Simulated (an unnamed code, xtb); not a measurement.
Energy difference 4 R1 → 3 P1, each structure at its B3LYP-D3(BJ)/def2-SVP stationary point, reached from a drawn start (curvature not checked).
R1: C6H6 (SMILES c1ccccc1), charge 0, multiplicity 1.
P1, C8H8 (SMILES C12C3C4C1C1C2C3C41) (charge 0, multiplicity 1):
```xyz
16

C     -0.75943     0.92280    -0.64455
C     -1.16274     0.18211     0.67721
C      0.27179     0.43567     1.25702
C      0.67510     1.17636    -0.06474
C      1.16276    -0.18211    -0.67720
C     -0.27178    -0.43567    -1.25701
C     -0.67509    -1.17636     0.06476
C      0.75944    -0.92280     0.64456
H     -1.37338     1.66883    -1.16563
H     -2.10275     0.32934     1.22469
H      0.49150     0.78787     2.27323
H      1.22087     2.12736    -0.11709
H      2.10276    -0.32933    -1.22468
H     -0.49149    -0.78787    -2.27322
H     -1.22086    -2.12736     0.11710
H      1.37340    -1.66883     1.16564
```

P less R. No zero-point or thermal terms.

Programs: the unnamed code with Gaussian orbitals; xtb for the GFN methods. No computed number here is a measurement.

Problem. One of these levels gives 1489.8 kJ/mol for the reaction energy. Which one is it?
A) HF/cc-pVQZ
B) GFN1-xTB
C) PBE/def2-TZVPP

Solution. C, PBE/def2-TZVPP. The others give 621.0 (GFN1-xTB), 1740.1 (HF/cc-pVQZ)
